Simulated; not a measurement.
C6H16Si4, a cluster cut from zinc blende SiC (hydrogen-capped), 26 atoms. Hardware: 2 threads of AMD EPYC 7R13 on a shared host and a share (18 GiB) of an NVIDIA H100 80GB HBM3.

Correlated methods freeze 26 core orbitals. Single mean-field runs in def2-TZVP are fitted with def2-universal-jkfit.

(1) How many basis functions does each of these runs have, and roughly what does it cost? PBE-D4/def2-TZVP, charge -1 doublet, energy, from earlier orbitals; PBE-D4/def2-SVP, charge -1 doublet, relaxation, 3 steps; PBE0-D4/def2-TZVP, charge 0 singlet, energy and forces, from earlier orbitals; PBE0-D4/def2-TZVP, charge -1 doublet at the geometry of the charge 0 singlet, energy; RPA@PBE/def2-TZVP, charge 0 singlet, energy, from earlier orbitals; PBE with 10 % exact exchange/def2-SVP, charge 0 singlet, energy, from earlier orbitals; PBE0-D4/def2-TZVP, charge 0 triplet at the geometry of the charge 0 singlet, energy; PBE with 5 % exact exchange/def2-SVP, charge 0 singlet, energy, from earlier orbitals; PBE-D4/def2-SVP, charge 0 singlet, energy, from earlier orbitals; PBE with 15 % exact exchange/def2-SVP, charge 0 singlet, energy, from earlier orbitals; HF/STO-3G, charge 0 singlet, energy; PBE0-D4/def2-SVP, charge 0 singlet, energy, from earlier orbitals.

Results:

(1) Other jobs shared the machine, so times can vary by a factor of up to 3.

```tsv
run	functions	fitting or Cholesky vectors	wall time	peak host memory (GiB)
PBE0-D4/def2-TZVP, charge 0 singlet, energy and forces, from earlier orbitals	430	1250	14 s	0.92
PBE with 15 % exact exchange/def2-SVP, charge 0 singlet, energy, from earlier orbitals	236	2660	16 s	0.87
PBE-D4/def2-TZVP, charge -1 doublet, energy, from earlier orbitals	430	1250	16 s	0.9
PBE with 10 % exact exchange/def2-SVP, charge 0 singlet, energy, from earlier orbitals	236	2660	16 s	0.86
HF/STO-3G, charge 0 singlet, energy	82	1059	17 s	0.75
PBE with 5 % exact exchange/def2-SVP, charge 0 singlet, energy, from earlier orbitals	236	2660	17 s	0.87
PBE-D4/def2-SVP, charge 0 singlet, energy, from earlier orbitals	236	2660	17 s	0.88
RPA@PBE/def2-TZVP, charge 0 singlet, energy, from earlier orbitals	430	2892	17 s	2.4
PBE0-D4/def2-SVP, charge 0 singlet, energy, from earlier orbitals	236	2660	17 s	0.87
PBE0-D4/def2-TZVP, charge -1 doublet at the geometry of the charge 0 singlet, energy	430	1250	19 s	0.96
PBE0-D4/def2-TZVP, charge 0 triplet at the geometry of the charge 0 singlet, energy	430	1250	24 s	0.97
PBE-D4/def2-SVP, charge -1 doublet, relaxation, 3 steps	236	2660	24 s	0.89
```
